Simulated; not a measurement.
Nd III, configuration [Xe] 4f4.

All-electron calculation, Dirac Kohn-Sham, LDA (Slater exchange, Perdew-Wang correlation), spin-unpolarised, spherical densities, point nucleus; open shells fill j = l - 1/2 first. Program: a radial shooting solver on a logarithmic mesh with Libxc functionals.

Energy parts (eV):
| part | energy |
|---|---|
| total | -261838.56 |
| kinetic | 282332.95 |
| electron-nucleus | -639238.96 |
| Hartree | 100941.48 |
| exchange-correlation | -5874.04 |

Orbitals (lengths in bohr, moments of r in powers of bohr):
orbital  occ.  eigenvalue (eV)      <r^4>  small-component weight
1s1/2       2        -43332.80  1.530e-06                4.95e-02
2s1/2       2        -7017.336  0.0002485                1.08e-02
2p1/2       2        -6642.140  0.0001553                1.09e-02
2p3/2       4        -6122.696  0.0001968                1.02e-02
3s1/2       2        -1531.697   0.009976                3.35e-03
3p1/2       2        -1371.171   0.009196                3.29e-03
3p3/2       4        -1267.528    0.01100                3.10e-03
3d3/2       4        -987.0158   0.008236                2.98e-03
3d5/2       6        -964.5872   0.008707                2.92e-03
4s1/2       2        -314.3187     0.2538                1.05e-03
4p1/2       2        -253.7658     0.2951                9.77e-04
4p3/2       4        -231.1590     0.3527                9.10e-04
4d3/2       4        -131.5036     0.5372                7.56e-04
4d5/2       6        -127.5142     0.5694                7.38e-04
5s1/2       2         -53.5260      8.750                2.23e-04
5p1/2       2         -37.2668      14.79                1.76e-04
5p3/2       4         -34.1617      18.20                1.59e-04
4f5/2       4         -14.9507      7.477                3.75e-04
4f7/2       0         -14.5415      8.051                3.68e-04

The highest occupied level is 4f5/2 at -14.951 eV. For comparison, the ionisation energy in NIST's Atomic Spectra Database is 22.09 eV (semi-empirical). In exact Kohn-Sham theory the highest level is minus the ionisation energy, but local and semilocal functionals leave it too shallow, through self-interaction and a potential that decays too fast; potentials with the right tail come closer.

Beside tabulated values, note that spin-unpolarised runs miss the spin-polarisation part of the exchange energy of open shells.

Cost: the run behind this took 0.17 s (wall time) on one thread (processor not recorded).
